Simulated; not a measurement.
All-electron atom: S2+ in [Ne] 3s2 3p1 4f1 (not the ground configuration). Calculated with a radial shooting solver on a logarithmic mesh with Libxc functionals: non-relativistic Kohn-Sham, PBEsol, spin-unpolarised, spherical densities, point nucleus.

Normalised radial functions P(r) = r R(r), r in bohr:

r              2s       3p
0.006239   0.1930   0.0016
0.008189   0.2454   0.0028
0.01083    0.3108   0.0047
0.01422    0.3855   0.0079
0.01882    0.4718   0.0134
0.0247     0.5593   0.0220
0.03268    0.6417   0.0362
0.04289    0.6958   0.0576
0.0563     0.6974   0.0895
0.0745     0.6088   0.1364
0.09778    0.4010   0.1970
0.1294     0.0430   0.2723
0.1698    -0.4234   0.3473
0.2229    -0.9273   0.4028
0.2949    -1.3442   0.4050
0.3871    -1.5057   0.3170
0.5122    -1.3532   0.1108
0.6723    -0.9697  -0.1866
0.8825    -0.5351  -0.5137
1.168     -0.2094  -0.7719
1.533     -0.0565  -0.8358
2.028     -0.0086  -0.6731
2.662     -0.0007  -0.3971
3.522     0.0000  -0.1580
4.623     0.0000  -0.0423
6.068     0.0000  -0.0065
8.028     0.0000  -0.0004
10.54     0.0000  0.0000
13.94      0.0000  0.0000
18.3       0.0000  0.0000

2s: eigenvalue -246.29 eV, 1 radial node at r = 0.133 bohr, <r> = 0.481 bohr, 90 % of the charge inside 0.752 bohr. 3p: eigenvalue -34.980 eV, 1 radial node at r = 0.572 bohr, <r> = 1.67 bohr, 90 % of the charge inside 2.52 bohr.

Cost: the calculation behind this took 0.09 s of wall time on one thread (processor not recorded).
